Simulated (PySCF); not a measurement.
**Computed properties of CH8FNSi2, SMILES N[SiH2]C[SiH2]F**

CH8FNSi2, SMILES N[SiH2]C[SiH2]F. The structure is a stationary point at PBE0-D3(BJ)/def2-SVP. This is a generated structure with no PubChem entry under its InChIKey; it may be hypothetical. Other conformers were not sampled. All values are computed for the isolated molecule unless a solvent is named; none is compared with measurement here.

**Structure.** All 33 harmonic modes at PBE0-D3(BJ)/def2-SVP (PySCF) are real, so it is a minimum. With heavy atoms numbered as in [SiH2:1]([F:2])[CH2:3][SiH2:4][NH2:5], the shortest bond between them is Si1–F2 at 1.630 Å and the longest C3–Si4 at 1.881 Å.

**Vibrations.** The strongest infrared lines (harmonic, unscaled, degenerate partners summed) lie at 1073 cm⁻¹ (342 km/mol, H 53 %, C 38 %, Si 9 %), 909 cm⁻¹ (273 km/mol, H 76 %, Si 11 %), 419 cm⁻¹ (188 km/mol, H 81 %, N 18 %). The softest mode is at 32 cm⁻¹ and the zero-point energy is 56.8 kcal/mol.

**Electronic structure.** HF/def2-TZVP (PySCF) places the frontier levels at -11.04 and 3.02 eV, a gap of 14.06 eV, and gives a dipole moment of 2.81 D and a mean polarisability of 63.6 bohr³. PBE/def2-TZVP (PySCF) at the same geometry gives -6.14 and -0.84 eV, so its gap is 8.76 eV narrower. An orbital gap is neither the optical nor the fundamental gap.

**Excitations.** TDA-B3LYP/def2-SVPD (PySCF) has S1 at 6.11 eV (203 nm, f = 0.021, weak); the most intense of the 10 singlets computed lies at 7.99 eV (f = 0.03). T1 (TDA) is at 5.77 eV, 0.34 eV under S1. TDA-PBE/def2-SVPD (PySCF) puts S1 at 5.42 eV. No vertical singlet excitation falls in the visible range (under 3.1 eV).

**NMR.** GIAO shifts at HF/pcSseg-1 (PySCF) (non-relativistic, atoms alike by connectivity averaged): ¹³C at -0.7 ppm against TMS; ¹H from 0.6 to 4.8 ppm against TMS; ²⁹Si from -35.6 to -4.5 ppm against TMS; ¹⁹F at -170.3 ppm against CFCl3.

**Solvation.** SMD-B3LYP/def2-SVP (PySCF) gives -0.6 kcal/mol in water, -4.3 kcal/mol in acetone, -4.5 kcal/mol in ethanol (1 M in both phases, gas-phase geometry).
